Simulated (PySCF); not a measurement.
PySCF was given this input:
```python
from pyscf import gto, scf, dft

mol = gto.Mole()
mol.atom = '''
    Cl   -0.00000000   -0.00000000   -0.49281646
    O     0.00000000    0.00000000    1.04723499
'''
mol.basis = 'cc-pvtz'
mol.spin = 1
mol.verbose = 4
mol.build()

mf = dft.UKS(mol)
mf.xc = 'blyp'
mf = mf.density_fit(auxbasis='def2-universal-jkfit')
mf.kernel()
```

Question: What total energy does PySCF with DF-BLYP/cc-pVTZ give?

Answer: -535.3495 Eh

Question: What is the nuclear repulsion energy at this geometry?

Answer: 46.7310 Eh

The total energy belongs to the state on which the SCF converged, which isn't shown to be the lowest. The nuclear repulsion depends only on the nuclear charges and positions, not on the functional or basis.
